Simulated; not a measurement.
Relaxation of CH4AlBO (8 atoms, charge 0, multiplicity 1), to a largest force component of 0.02 eV/Å in at most 50 steps.

Method: RKS PBE0/def2-SVP.

```xyz
8
Properties=species:S:1:pos:R:3
Al -0.946 1.513 -0.583
B 0.234 -0.159 -0.228
C 0.700 -1.322 0.669
O 1.229 -0.942 -0.618
H -1.051 2.285 -1.937
H -0.548 0.711 -0.253
H 0.226 -2.296 0.657
H 1.418 -1.193 1.471
```

Q: Where does it end, and by what steps?

A: It converged. After 30 steps the energy has fallen by 10.590 eV; H6 moved furthest, 1.44 Å. The start is strongly strained (largest force component 30 eV/Å), so its close contacts needn't be bonds. Parted: Al1–H6 (0.95 → 2.09 Å).

```json
{"step": "0", "energy less start (eV)": "0.0000", "largest force component (eV/Å)": "30.124", "accepted": "yes"}
{"step": "2", "energy less start (eV)": "-7.8807", "largest force component (eV/Å)": "6.874", "accepted": "yes"}
{"step": "4", "energy less start (eV)": "-9.5966", "largest force component (eV/Å)": "2.047", "accepted": "yes"}
{"step": "6", "energy less start (eV)": "-10.0925", "largest force component (eV/Å)": "0.491", "accepted": "yes"}
{"step": "8", "energy less start (eV)": "-10.1623", "largest force component (eV/Å)": "0.171", "accepted": "yes"}
{"step": "10", "energy less start (eV)": "-10.1829", "largest force component (eV/Å)": "0.109", "accepted": "yes"}
{"step": "12", "energy less start (eV)": "-10.2068", "largest force component (eV/Å)": "0.319", "accepted": "yes"}
{"step": "14", "energy less start (eV)": "-10.2921", "largest force component (eV/Å)": "0.282", "accepted": "yes"}
{"step": "16", "energy less start (eV)": "-10.4462", "largest force component (eV/Å)": "0.478", "accepted": "yes"}
{"step": "18", "energy less start (eV)": "-10.5392", "largest force component (eV/Å)": "0.398", "accepted": "yes"}
{"step": "20", "energy less start (eV)": "-10.5856", "largest force component (eV/Å)": "0.142", "accepted": "yes"}
{"step": "22", "energy less start (eV)": "-10.5880", "largest force component (eV/Å)": "0.026", "accepted": "yes"}
{"step": "24", "energy less start (eV)": "-10.5893", "largest force component (eV/Å)": "0.029", "accepted": "yes"}
{"step": "26", "energy less start (eV)": "-10.5897", "largest force component (eV/Å)": "0.071", "accepted": "no"}
{"step": "28", "energy less start (eV)": "-10.5901", "largest force component (eV/Å)": "0.035", "accepted": "no"}
{"step": "30", "energy less start (eV)": "-10.5902", "largest force component (eV/Å)": "0.015", "accepted": "yes"}
```

```xyz
8
Properties=species:S:1:pos:R:3
Al -0.263 1.759 -0.479
B 0.429 -0.206 -0.545
C 0.625 -1.129 0.681
O 1.496 -1.059 -0.469
H -1.750 2.167 -0.951
H -0.439 -0.091 -1.441
H 0.085 -2.080 0.772
H 1.079 -0.763 1.610
```

Time of the run: 3.1 min on 1 thread of Intel(R) Xeon(R) Platinum 8259CL CPU @ 2.50GHz (Skylake/Cascade Lake), on a shared host, peak memory 0.17 GiB.
